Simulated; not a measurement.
**Nudged elastic band run: BF₂H₃OSi**

Input file:

```yaml
crystal:
  periodic: [false, false, false]
  atoms:
    - { symbol: F, position_ang: [1.66271, -1.959606, 1.073198] }
    - { symbol: B, position_ang: [0.598784, -1.27623, 0.686963] }
    - { symbol: F, position_ang: [-0.597988, -1.797286, 0.946983] }
    - { symbol: O, position_ang: [0.73267, -0.09988, 0.05588] }
    - { symbol: Si, position_ang: [-0.35545, 1.026197, -0.570013] }
    - { symbol: H, position_ang: [-1.217096, 1.548513, 0.524694] }
    - { symbol: H, position_ang: [0.460205, 2.118611, -1.154578] }
    - { symbol: H, position_ang: [-1.191735, 0.382581, -1.618927] }
basis:
  gaussian: { orbitals: def2-SVP }
hamiltonian:
  xc: b3lyp
  dispersion: d4
neb:
  order_check: false
  images: 6
  f_tol: 0.05
  max_iterations: 45
  climbing: false
  final_atoms:
    - { symbol: F, position_ang: [0.33252677, -2.1670635, -0.16477672] }
    - { symbol: B, position_ang: [0.53540721, -1.26684102, 0.79154886] }
    - { symbol: F, position_ang: [1.04286303, -1.69553872, 1.93607895] }
    - { symbol: O, position_ang: [0.24378133, 0.030471, 0.62316786] }
    - { symbol: Si, position_ang: [-0.38433449, 1.03988451, -0.56636459] }
    - { symbol: H, position_ang: [-1.62171158, 1.65936864, -0.02623569] }
    - { symbol: H, position_ang: [0.63206435, 2.08421403, -0.85374045] }
    - { symbol: H, position_ang: [-0.68849662, 0.25840506, -1.79547821] }
  initial_path:
    images:
      - { positions_ang: [[1.66271, -1.959606, 1.073198], [0.598784, -1.27623, 0.686963], [-0.597988, -1.797286, 0.946983], [0.73267, -0.09988, 0.05588], [-0.35545, 1.026197, -0.570013], [-1.217096, 1.548513, 0.524694], [0.460205, 2.118611, -1.154578], [-1.191735, 0.382581, -1.618927]] }
      - { positions_ang: [[1.56499658, -1.99969461, 1.19250395], [0.62987377, -1.23422515, 0.64063173], [-0.31630536, -1.73217484, 0.43885953], [0.62066602, -0.02109445, 0.32922041], [-0.40018335, 1.00335496, -0.48896271], [-1.15013275, 1.76060008, 0.42306331], [0.46092718, 1.84091429, -1.2220725], [-1.3177421, 0.32521971, -1.36904371]] }
      - { positions_ang: [[1.46728316, -2.03978322, 1.3118099], [0.66096355, -1.1922203, 0.59430047], [-0.03462272, -1.66706369, -0.06926395], [0.50866205, 0.05769111, 0.60256083], [-0.4449167, 0.98051292, -0.40791243], [-1.08316951, 1.97268717, 0.32143261], [0.46164937, 1.56321759, -1.28956701], [-1.4437492, 0.26785843, -1.11916043]] }
      - { positions_ang: [[1.36956975, -2.07987184, 1.43111585], [0.69205332, -1.15021545, 0.5479692], [0.24705992, -1.60195253, -0.57738742], [0.39665807, 0.13647666, 0.87590124], [-0.48965005, 0.95767088, -0.32686214], [-1.01620626, 2.18477425, 0.21980192], [0.46237155, 1.28552088, -1.35706151], [-1.5697563, 0.21049714, -0.86927714]] }
      - { positions_ang: [[1.17954357, -2.10950862, 1.25426232], [0.6829995, -1.14887416, 0.56291004], [0.48146721, -1.5874172, -0.436088], [0.32681683, 0.15509823, 0.95694236], [-0.49377641, 0.95962624, -0.32634094], [-1.07400849, 2.20061077, 0.14109768], [0.48692289, 1.28060703, -1.31408472], [-1.4978651, 0.19275772, -0.89449874]] }
      - { positions_ang: [[0.89720464, -2.12869358, 0.7812493], [0.63380207, -1.18819645, 0.63912298], [0.66859915, -1.62345771, 0.35463432], [0.29913833, 0.11355582, 0.84568419], [-0.45729577, 0.98637899, -0.40634882], [-1.25657619, 2.02019672, 0.08531989], [0.53530338, 1.54847603, -1.16063663], [-1.22807561, 0.21464017, -1.19482523]] }
      - { positions_ang: [[0.6148657, -2.14787854, 0.30823629], [0.58460464, -1.22751873, 0.71533592], [0.85573109, -1.65949822, 1.14535663], [0.27145983, 0.07201341, 0.73442603], [-0.42081513, 1.01313175, -0.48635671], [-1.43914388, 1.83978268, 0.0295421], [0.58368386, 1.81634503, -1.00718854], [-0.95828612, 0.23652262, -1.49515172]] }
      - { positions_ang: [[0.33252677, -2.1670635, -0.16477672], [0.53540721, -1.26684102, 0.79154886], [1.04286303, -1.69553872, 1.93607895], [0.24378133, 0.030471, 0.62316786], [-0.38433449, 1.03988451, -0.56636459], [-1.62171158, 1.65936864, -0.02623569], [0.63206435, 2.08421403, -0.85374045], [-0.68849662, 0.25840506, -1.79547821]] }
```

Launched with:

```bash
$ dft run input.yaml --threads 1 --pin off --max-ram 2048MiB --backend cpu --events-out ev --progress --plain --runs-dir out
```

Output, in part (warnings, iteration lines, the closing report on the highest movable image, with atoms numbered from 0):

```
NEB end point (image 0): max|allowed force component| = 7.272e-3 eV/Å (the criterion of neb.relax_end_points is 1.000e-2)
NEB end point (image 7): max|allowed force component| = 1.191e-2 eV/Å (the criterion of neb.relax_end_points is 1.000e-2)
NEB iter   1: max|band force component| = 7.468e2 eV/Å  barrier→ = 237.5625 eV  barrier← = 237.5552 eV  Δτ_max = 0.1949 Å  (212 SCF iters)
NEB iter   2: max|band force component| = 3.697e2 eV/Å  barrier→ = 148.6846 eV  barrier← = 148.6772 eV  Δτ_max = 0.2000 Å  (212 SCF iters)
NEB iter   3: max|band force component| = 2.337e2 eV/Å  barrier→ = 104.1185 eV  barrier← = 104.1111 eV  Δτ_max = 0.2000 Å  (210 SCF iters)
NEB iter   4: max|band force component| = 1.226e2 eV/Å  barrier→ = 57.0803 eV  barrier← = 57.0729 eV  Δτ_max = 0.1950 Å  (203 SCF iters)
NEB iter   5: max|band force component| = 5.985e1 eV/Å  barrier→ = 35.7612 eV  barrier← = 35.7538 eV  Δτ_max = 0.1989 Å  (206 SCF iters)
NEB iter   6: max|band force component| = 3.570e1 eV/Å  barrier→ = 24.3493 eV  barrier← = 24.3420 eV  Δτ_max = 0.1987 Å  (195 SCF iters)
NEB iter   7: max|band force component| = 4.261e1 eV/Å  barrier→ = 17.8511 eV  barrier← = 17.8437 eV  Δτ_max = 0.0998 Å  (196 SCF iters)
NEB iter   8: max|band force component| = 2.228e1 eV/Å  barrier→ = 15.0696 eV  barrier← = 15.0622 eV  Δτ_max = 0.0996 Å  (184 SCF iters)
NEB iter   9: max|band force component| = 1.011e1 eV/Å  barrier→ = 13.3389 eV  barrier← = 13.3316 eV  Δτ_max = 0.1971 Å  (183 SCF iters)
NEB iter  10: max|band force component| = 6.212e0 eV/Å  barrier→ = 11.9286 eV  barrier← = 11.9213 eV  Δτ_max = 0.1968 Å  (197 SCF iters)
NEB iter  11: max|band force component| = 4.302e0 eV/Å  barrier→ = 11.4113 eV  barrier← = 11.4039 eV  Δτ_max = 0.1924 Å  (188 SCF iters)
NEB iter  12: max|band force component| = 4.977e0 eV/Å  barrier→ = 10.4908 eV  barrier← = 10.4835 eV  Δτ_max = 0.1014 Å  (199 SCF iters)
NEB iter  13: max|band force component| = 5.396e0 eV/Å  barrier→ = 9.5042 eV  barrier← = 9.4969 eV  Δτ_max = 0.0497 Å  (198 SCF iters)
NEB iter  14: max|band force component| = 4.903e0 eV/Å  barrier→ = 9.0385 eV  barrier← = 9.0311 eV  Δτ_max = 0.0989 Å  (202 SCF iters)
NEB iter  15: max|band force component| = 2.844e0 eV/Å  barrier→ = 8.2883 eV  barrier← = 8.2809 eV  Δτ_max = 0.0988 Å  (215 SCF iters)
NEB iter  16: max|band force component| = 3.900e0 eV/Å  barrier→ = 7.6397 eV  barrier← = 7.6323 eV  Δτ_max = 0.0990 Å  (193 SCF iters)
NEB iter  17: max|band force component| = 3.024e0 eV/Å  barrier→ = 7.1595 eV  barrier← = 7.1521 eV  Δτ_max = 0.2000 Å  (186 SCF iters)
NEB iter  18: max|band force component| = 2.609e0 eV/Å  barrier→ = 6.0287 eV  barrier← = 6.0213 eV  Δτ_max = 0.2000 Å  (188 SCF iters)
NEB iter  19: max|band force component| = 3.460e0 eV/Å  barrier→ = 4.8445 eV  barrier← = 4.8371 eV  Δτ_max = 0.1012 Å  (180 SCF iters)
NEB iter  20: max|band force component| = 3.999e0 eV/Å  barrier→ = 4.3219 eV  barrier← = 4.3146 eV  Δτ_max = 0.2000 Å  (177 SCF iters)
NEB iter  21: max|band force component| = 4.999e0 eV/Å  barrier→ = 3.0098 eV  barrier← = 3.0025 eV  Δτ_max = 0.0999 Å  (187 SCF iters)
NEB iter  22: max|band force component| = 5.422e0 eV/Å  barrier→ = 1.9081 eV  barrier← = 1.9008 eV  Δτ_max = 0.1976 Å  (171 SCF iters)
NEB iter  23: max|band force component| = 2.307e0 eV/Å  barrier→ = 0.5425 eV  barrier← = 0.5352 eV  Δτ_max = 0.2000 Å  (178 SCF iters)
NEB iter  24: max|band force component| = 6.474e0 eV/Å  barrier→ = 0.4777 eV  barrier← = 0.4703 eV  Δτ_max = 0.0980 Å  (175 SCF iters)
NEB iter  25: max|band force component| = 2.381e0 eV/Å  barrier→ = 0.2281 eV  barrier← = 0.2208 eV  Δτ_max = 0.1969 Å  (175 SCF iters)
NEB iter  26: max|band force component| = 5.620e-1 eV/Å  barrier→ = 0.1147 eV  barrier← = 0.1074 eV  Δτ_max = 0.0682 Å  (170 SCF iters)
NEB iter  27: max|band force component| = 8.034e-1 eV/Å  barrier→ = 0.1047 eV  barrier← = 0.0974 eV  Δτ_max = 0.0341 Å  (173 SCF iters)
NEB iter  28: max|band force component| = 2.645e-1 eV/Å  barrier→ = 0.0859 eV  barrier← = 0.0785 eV  Δτ_max = 0.0681 Å  (180 SCF iters)
NEB iter  29: max|band force component| = 2.887e-1 eV/Å  barrier→ = 0.0801 eV  barrier← = 0.0727 eV  Δτ_max = 0.0341 Å  (169 SCF iters)
NEB iter  30: max|band force component| = 4.366e-1 eV/Å  barrier→ = 0.0737 eV  barrier← = 0.0664 eV  Δτ_max = 0.0171 Å  (170 SCF iters)
NEB iter  31: max|band force component| = 3.477e-1 eV/Å  barrier→ = 0.0702 eV  barrier← = 0.0629 eV  Δτ_max = 0.0171 Å  (181 SCF iters)
NEB iter  32: max|band force component| = 1.558e-1 eV/Å  barrier→ = 0.0674 eV  barrier← = 0.0600 eV  Δτ_max = 0.0341 Å  (166 SCF iters)
NEB iter  33: max|band force component| = 1.921e-1 eV/Å  barrier→ = 0.0645 eV  barrier← = 0.0571 eV  Δτ_max = 0.0171 Å  (157 SCF iters)
NEB iter  34: max|band force component| = 1.888e-1 eV/Å  barrier→ = 0.0645 eV  barrier← = 0.0572 eV  Δτ_max = 0.0171 Å  (164 SCF iters)
NEB iter  35: max|band force component| = 1.093e-1 eV/Å  barrier→ = 0.0628 eV  barrier← = 0.0554 eV  Δτ_max = 0.0170 Å  (166 SCF iters)
NEB iter  36: max|band force component| = 8.406e-2 eV/Å  barrier→ = 0.0611 eV  barrier← = 0.0537 eV  Δτ_max = 0.0170 Å  (158 SCF iters)
NEB iter  37: max|band force component| = 5.784e-2 eV/Å  barrier→ = 0.0597 eV  barrier← = 0.0523 eV  Δτ_max = 0.0341 Å  (145 SCF iters)
NEB iter  38: max|band force component| = 4.853e-2 eV/Å  barrier→ = 0.0573 eV  barrier← = 0.0500 eV  Δτ_max = 0.0000 Å  (312 SCF iters)
Total energy: -16081.21209156 eV, -590.9736441278 hartree
Atom 0 at    -0.038591    -2.441863     0.465471 Å, force    -0.035213     0.028705    -0.031955 eV/Å
Atom 1 at     0.612712    -1.327175     0.774164 Å, force     0.019010    -0.026855     0.003456 eV/Å
Atom 2 at     1.710413    -1.454562     1.506315 Å, force    -0.005108    -0.000480     0.030187 eV/Å
Atom 3 at     0.194505    -0.122652     0.380351 Å, force     0.046039     0.004557     0.008871 eV/Å
Atom 4 at    -0.460574     1.060329    -0.589786 Å, force     0.006223     0.011972    -0.018869 eV/Å
Atom 5 at    -1.525328     1.756262     0.177261 Å, force    -0.008244    -0.009472     0.013211 eV/Å
Atom 6 at     0.625279     2.013723    -0.941075 Å, force    -0.021180     0.006796    -0.014862 eV/Å
Atom 7 at    -1.026316     0.458838    -1.828501 Å, force    -0.001527    -0.015224     0.009960 eV/Å
Dipole moment:    -0.169207     0.323341    -0.210521 e Å
```

The run converged. Beside the main top the profile has a ripple of under 15 meV (maxima at images 2, 6), which may be a very shallow well or noise. The dihedral F1–B2–O4–Si5 jumps by 104° between images 5 and 6, so the path isn't resolved there. No image climbed, so the highest image needn't sit at the top of the path.

Final band (atoms are numbered from 1 in the order of the input):

```
image  path coordinate (Å)  energy (eV)  dihedral F1–B2–O4–Si5 (°)
    0                 0.00        0.000                        180
    1                 0.93        0.006                       -179
    2                 1.87        0.006                        179
    3                 2.80        0.000                        179
    4                 3.74        0.005                       -180
    5                 4.67        0.051                       -142
    6                 5.61        0.057                        -38
    7                 6.54        0.007                          0
```

The run took 14 min on 1 CPU thread of a shared host.
